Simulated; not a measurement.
Species: Th47+. Configuration: [Kr] 4d7 (the NIST ground configuration). All-electron calculation, scalar-relativistic Kohn-Sham, PBEsol, spin-polarised, spherical densities, finite nucleus; open shells are filled with parallel spins first (spin-orbit coupling, left out, can overturn this in heavy ions); Fermi nuclear charge, rms radius 5.7848 fm. Program: a radial shooting solver on a logarithmic mesh with Libxc functionals.

Normalised radial functions P(r) = r R(r), r in bohr:

r	3d down	4p down	4d down
0.001013	0.0001	0.0114	0.0001
0.001452	0.0003	0.0203	0.0002
0.002064	0.0006	0.0357	0.0004
0.002958	0.0017	0.0630	0.0011
0.00424	0.0043	0.1101	0.0028
0.006078	0.0111	0.1886	0.0072
0.008711	0.0282	0.3131	0.0182
0.01249	0.0700	0.4932	0.0450
0.0179	0.1673	0.7139	0.1071
0.02545	0.3708	0.8945	0.2355
0.03648	0.7699	0.8684	0.4811
0.05228	1.4185	0.3994	0.8552
0.07494	2.2116	-0.5256	1.2220
0.1074	2.7398	-1.2725	1.1781
0.154	2.4744	-0.7445	0.2577
0.2207	1.4464	1.0480	-1.2636
0.3138	0.4794	2.0930	-2.0179
0.4497	0.0678	1.3131	-1.3115
0.6446	0.0029	0.2925	-0.3388
0.9239	0.0000	0.0176	-0.0261

3d down: eigenvalue -5555.4 eV, 0 radial nodes, <r> = 0.140 bohr, 90 % of the charge inside 0.216 bohr. 4p down: eigenvalue -2907.2 eV, 2 radial nodes at r = 0.0620, 0.181 bohr, <r> = 0.324 bohr, 90 % of the charge inside 0.463 bohr. 4d down: eigenvalue -2583.7 eV, 1 radial node at r = 0.164 bohr, <r> = 0.323 bohr, 90 % of the charge inside 0.471 bohr.

The run behind this needed 0.17 s on one thread (processor not recorded).
